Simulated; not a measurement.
All-electron atom: the francium ion Fr3+ in [Hg] 6p3 7p1 (not the ground configuration).

All-electron calculation, Dirac Kohn-Sham, RPBE, spin-unpolarised, spherical densities, finite nucleus; open shells fill j = l - 1/2 first; Fermi nuclear charge, rms radius 5.6951 fm. Program: a radial shooting solver on a logarithmic mesh with Libxc functionals.

Energy parts (Ry):
part                        energy
total                  -48632.5300
kinetic                 57898.6077
electron-nucleus      -123905.5998
Hartree                 18239.2728
exchange-correlation     -864.8107

Orbitals (lengths in bohr, moments of r in powers of bohr; r(max) is where P^2 peaks):
| orbital | occ. | eigenvalue (Ry) | r(max) | <r> | <r^2> |
|---|---|---|---|---|---|
| 1s1/2 | 2 | -7433.410 | 0.008953 | 0.01480 | 0.0003058 |
| 2s1/2 | 2 | -1360.578 | 0.05277 | 0.06149 | 0.004546 |
| 2p1/2 | 2 | -1310.404 | 0.03816 | 0.05011 | 0.003165 |
| 2p3/2 | 4 | -1096.627 | 0.04646 | 0.05967 | 0.004337 |
| 3s1/2 | 2 | -337.3644 | 0.1486 | 0.1599 | 0.02939 |
| 3p1/2 | 2 | -314.4165 | 0.1380 | 0.1506 | 0.02654 |
| 3p3/2 | 4 | -265.9087 | 0.1546 | 0.1679 | 0.03276 |
| 3d3/2 | 4 | -228.5376 | 0.1195 | 0.1453 | 0.02477 |
| 3d5/2 | 6 | -218.4276 | 0.1239 | 0.1505 | 0.02644 |
| 4s1/2 | 2 | -83.41700 | 0.3322 | 0.3500 | 0.1385 |
| 4p1/2 | 2 | -73.22764 | 0.3288 | 0.3495 | 0.1391 |
| 4p3/2 | 4 | -60.95759 | 0.3617 | 0.3849 | 0.1683 |
| 4d3/2 | 4 | -44.44181 | 0.3509 | 0.3849 | 0.1709 |
| 4d5/2 | 6 | -42.15806 | 0.3606 | 0.3959 | 0.1806 |
| 4f5/2 | 6 | -20.57033 | 0.3122 | 0.3943 | 0.1838 |
| 4f7/2 | 8 | -20.01013 | 0.3165 | 0.4000 | 0.1890 |
| 5s1/2 | 2 | -18.58408 | 0.7052 | 0.7507 | 0.6303 |
| 5p1/2 | 2 | -14.83884 | 0.7313 | 0.7890 | 0.6996 |
| 5p3/2 | 4 | -12.20963 | 0.8043 | 0.8710 | 0.8522 |
| 5d3/2 | 4 | -6.78507 | 0.8924 | 1.011 | 1.164 |
| 5d5/2 | 6 | -6.41690 | 0.9181 | 1.042 | 1.237 |
| 6s1/2 | 2 | -4.26704 | 1.556 | 1.692 | 3.187 |
| 6p1/2 | 2 | -3.24532 | 1.715 | 1.892 | 4.004 |
| 6p3/2 | 1 | -2.81728 | 1.896 | 2.092 | 4.889 |
| 7p1/2 | 1 | -1.25442 | 3.963 | 4.149 | 19.06 |
| 7p3/2 | 0 | -1.15825 | 4.259 | 4.454 | 21.96 |

The highest occupied level is 7p1/2 at -17.067 eV. The density falls to 0.001 e/bohr^3 at r = 4.76 bohr. Summed over all electrons, <r^2> = 62.63 bohr^2, which gives a Langevin (diamagnetic) susceptibility term of -49.6 x 10^-6 cm^3/mol. The electron density at the nucleus is 4.09e+06 e/bohr^3.

Time and hardware: the calculation behind this took 0.25 s of wall time on one thread (processor not recorded).
